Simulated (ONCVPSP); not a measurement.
What one change does to a pseudopotential (lawrencium (Lr), ONCV)

```
Element                 : Lr
Generator               : ONCVPSP 4.0.1
Type                    : optimised norm-conserving Vanderbilt (ONCV)
Functional              : LDA (Perdew-Wang 92)
Relativity              : scalar-relativistic
Frozen core             : [Xe] 4f14 5d10
Valence charge          : 25
Reference configuration : 5f14 6s2 6p6 7s2 (charge +1)
Partial waves           : 6s+7s: rc 2.15 bohr, ncon 5, nbas 9, qcut 4.9 1/bohr, 3 projectors, debl 0.6 Ha; 6p: rc 1.70 bohr, ncon 4, nbas 8, qcut 4.2 1/bohr, 2 projectors, debl 2 Ha; d scattering state at 0.08 Ha: rc 2.30 bohr, ncon 4, nbas 8, qcut 3.6 1/bohr, 2 projectors, debl 2.2 Ha; 5f: rc 1.40 bohr, ncon 4, nbas 8, qcut 12.9 1/bohr, 2 projectors, debl 3 Ha
Local potential         : polynomial inside 1.30 bohr (lpopt 4, dvloc0 -1 Ha)
Core correction         : polynomial model core, fcfact 0.2
```

In the d channel the program set the typed energies aside and used 0.050, 2.250 Ha.

All-electron outer shells of the reference configuration (LDA (PZ), scalar-relativistic, ld1.x):

| shell | level (eV) | outermost node (bohr) | outermost maximum (bohr) |
| --- | --- | --- | --- |
| 6s | -79.44 | 0.62 | 1.07 |
| 6p | -38.05 | 0.72 | 1.32 |
| 5f | -19.91 | 0.35 | 0.76 |
| 7s | -11.78 | 1.39 | 2.76 |

Change: p: rc 1.6.

Cutoffs: the cutoffs (Ha) at which the residual kinetic energy of the hardest occupied pseudo-wave falls to 1 and 0.1 mHa per electron; they do not see the model core or the augmentation charge, which bear on the density cutoff. Errors are all-electron minus pseudo energies relative to the spin-unpolarised reference configuration.

**Question.** What does the change do?

**Answer.** The potential gets harder (65 Ha and 72 Ha → 70 Ha and 83 Ha); the errors of the 4 common tests hardly move; neither file shows a bound ghost. A smaller radius makes the pseudo-wave follow the all-electron one further in, where it bends more sharply, so more plane waves are needed.

| quantity | base | changed |
| --- | --- | --- |
| cutoff, loose | 65 Ha | 70 Ha |
| cutoff, tight | 72 Ha | 83 Ha |
| loose cutoff by channel | s 10 Ha, p 57 Ha, f 65 Ha | s 10 Ha, p 70 Ha, f 65 Ha |
| bound ghosts | none | none |
| GHOST(+) flags under 300 eV | s at 219.3 eV | s at 219.3 eV |
| error for 5f14 6s2 6p6 7s2 7p1, meV [ΔE -3.98 eV] | +2.5 | +2.5 |
| error for 5f14 6s2 6p6 7s1, meV [ΔE 15.17 eV] | -9.8 | -9.8 |
| error for 5f14 6s2 6p6 7s0, meV [ΔE 37.36 eV] | -26 | -26 |
| error for 5f14 6s2 6p6 6d0.5 7s1.5 7p1, meV [ΔE -2.17 eV] | -2.1 | -2.2 |
| s: phases at 2.18 bohr within 0.05 rad from the reference energy up to (Ha; the scan ends near 5) | to the end of the scan | to the end of the scan |
| d: phases at 2.33 bohr within 0.05 rad from the reference energy up to (Ha; the scan ends near 5) | to the end of the scan | to the end of the scan |
| f: phases at 1.42 bohr within 0.05 rad from the reference energy up to (Ha; the scan ends near 5) | to the end of the scan | to the end of the scan |
| rms error of d²Exc/dni dnj with the model core, mHa | 1.64 | 1.63 |

Time and hardware: of two timed runs behind this, the shorter took 5.6 s of wall time and the longer 5.7 s, on one thread (processor not recorded).
